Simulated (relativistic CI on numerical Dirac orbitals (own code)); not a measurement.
## Calculated levels, Pa²¹⁺

Method of calculation: Dirac-Coulomb-Breit CI, orbitals from a KLI potential per configuration, QED by a radiative potential, unscaled Slater integrals (own radial code, finite nucleus).

CI space (outside the closed core [Kr] 4d10 4f14): 5s2 5p6 5d2, 5s2 5p6 5d 5f, 5s2 5p5 5d3, 5s2 5p6 5d 6s, 5s2 5p6 5d 5g, 5s 5p6 5d3, 5s2 5p5 5d2 5f, 5s2 5p6 5d 6p, 5s2 5p6 5f 6s, 5s2 5p6 6s 6p, 5s2 5p6 5f2, 5s2 5p5 5f3, 5s2 5p6 6s2, 5s2 5p5 5f 6s2, 5s2 5p6 5f 6p, 5s2 5p5 5f2 6p. Double excitations out of closed p, d and f shells are left out; levels of such configurations are missing from the list, as are those of other unlisted configurations, and high levels can miss mixing partners.

The lowest level is 5s2 5p6 5d2 3F_2, with 76 % of that term; Hund's rules for 5s2 5p6 5d2 give 3F with J = 2, in agreement.

| No. | Configuration | Term | J | E (cm⁻¹) | % | Lifetime (s) | jj configuration (%) |
| --- | --- | --- | --- | --- | --- | --- | --- |
| 1 | 5s2 5p6 5d2 | 3F | 2 | 0 | 76 |  | 5d3/2^2 (98) |
| 2 | 5s2 5p6 5d2 | 3P | 0 | 38219 | 76 | 3.84e-01 | 5d3/2^2 (96) |
| 3 | 5s2 5p6 5d2 | 3F | 3 | 72914 | 99 | 1.32e-04 | 5d3/2 5d5/2 (99) |
| 4 | 5s2 5p6 5d2 | 3P | 2 | 90907 | 49 | 2.47e-04 | 5d3/2 5d5/2 (98) |
| 5 | 5s2 5p6 5d2 | 1G | 4 | 96178 | 61 | 9.46e-03 | 5d3/2 5d5/2 (95) |
| 6 | 5s2 5p6 5d2 | 3P | 1 | 96644 | 99 | 3.03e-04 | 5d3/2 5d5/2 (99) |
| 7 | 5s2 5p6 5d2 | 3F | 4 | 161246 | 61 | 9.30e-05 | 5d5/2^2 (95) |
| 8 | 5s2 5p6 5d2 | 3P | 2 | 173661 | 48 | 8.42e-05 | 5d5/2^2 (99) |
| 9 | 5s2 5p6 5d2 | 1S | 0 | 221905 | 76 | 3.99e-05 | 5d5/2^2 (96) |
| 10 | 5p5 5d3(4F) | 5F° | 2 | 773180 | 25 | 6.45e-10 | 5p3/2^3 5d3/2^3 (91) |
| 11 | 5p5 5d3(4F) | 5D° | 1 | 779083 | 36 | 5.11e-10 | 5p3/2^3 5d3/2^3 (85) |
| 12 | 5p5 5d3(4F) | 5D° | 0 | 788115 | 67 | 1.87e-09 | 5p3/2^3 5d3/2^3 (87) |
| 13 | 5p5 5d3(2D) | 3F° | 3 | 798187 | 23 | 9.83e-10 | 5p3/2^3 5d3/2^3 (88) |
| 14 | 5p5 5d3(4F) | 5D° | 3 | 829556 | 33 | 1.23e-09 | 5p3/2^3 5d3/2^2 5d5/2 (87) |
| 15 | 5p5 5d3(4P) | 5S° | 2 | 837904 | 37 | 5.47e-10 | 5p3/2^3 5d3/2^2 5d5/2 (90) |
| 16 | 5p5 5d3(4F) | 5F° | 4 | 840765 | 34 | 1.11e-09 | 5p3/2^3 5d3/2^2 5d5/2 (90) |
| 17 | 5p5 5d3(2G) | 3F° | 2 | 848501 | 42 | 4.24e-10 | 5p3/2^3 5d3/2^2 5d5/2 (93) |
| 18 | 5p5 5d3(4F) | 5D° | 1 | 853230 | 40 | 1.71e-10 | 5p3/2^3 5d3/2^2 5d5/2 (93) |
| 19 | 5p5 5d3(4F) | 5G° | 5 | 857935 | 27 | 5.61e-10 | 5p3/2^3 5d3/2^2 5d5/2 (87) |
| 20 | 5p5 5d3(2H) | 3G° | 3 | 859021 | 43 | 3.76e-10 | 5p3/2^3 5d3/2^2 5d5/2 (92) |
| 21 | 5p5 5d3(2G) | 3F° | 4 | 860287 | 33 | 9.47e-10 | 5p3/2^3 5d3/2^2 5d5/2 (92) |
| 22 | 5p5 5d3(4P) | 3P° | 0 | 863349 | 48 | 9.25e-10 | 5p3/2^3 5d3/2^2 5d5/2 (83) |
| 23 | 5p5 5d3(2G) | 3H° | 6 | 866195 | 45 | 1.85e-02 | 5p3/2^3 5d3/2^2 5d5/2 (94) |
| 24 | 5p5 5d3(4F) | 3G° | 4 | 876824 | 29 | 3.64e-09 | 5p3/2^3 5d3/2^2 5d5/2 (90) |
| 25 | 5p5 5d3(4F) | 3G° | 3 | 880054 | 24 | 1.17e-09 | 5p3/2^3 5d3/2^2 5d5/2 (91) |
| 26 | 5p5 5d3(2P) | 3S° | 1 | 880084 | 34 | 1.86e-10 | 5p3/2^3 5d3/2^2 5d5/2 (93) |
| 27 | 5p5 5d3(4P) | 3D° | 2 | 880434 | 31 | 1.02e-09 | 5p3/2^3 5d3/2^2 5d5/2 (91) |
| 28 | 5p5 5d3(2G) | 3G° | 5 | 897477 | 34 | 2.44e-09 | 5p3/2^3 5d3/2^2 5d5/2 (91) |
| 29 | 5p5 5d3(4P) | 5D° | 4 | 903454 | 43 | 3.13e-09 | 5p3/2^3 5d3/2^2 5d5/2 (70) |
| 30 | 5p5 5d3(2H) | 3G° | 3 | 911642 | 57 | 1.13e-11 | 5p3/2^3 5d3/2^2 5d5/2 (63) |

Energies count from the lowest computed level; ° marks odd parity; lifetimes are radiative, by E1, M1, E2, M2, E3 decay to levels of this space only. Percentages are summed over parent terms; the parents shown are those of the largest component, closed shells are left out there. Filled j subshells are mostly left out of the jj labels.

The mean weight of the leading LS term, summed over parents, in these 30 levels is 48 %, and that of the leading jj configuration (from the same eigenvectors) 91 %, so jj coupling describes them better and the LS labels are nominal.

At this charge energies of transitions that change n are usually good to better than 1 %, and those within a shell (Δn = 0) to a few per cent. Terms inside the open d or f shell come out 10 to 20 % too wide with unscaled integrals.

LS names give the leading component of a level, which can be under half, so a name can repeat, a term be missing and a line seem to break the LS rules.

Timing: the run behind this took 2.9 s (wall time) on one thread of Arm Neoverse N1. The host was shared with other jobs, which can slow a run.
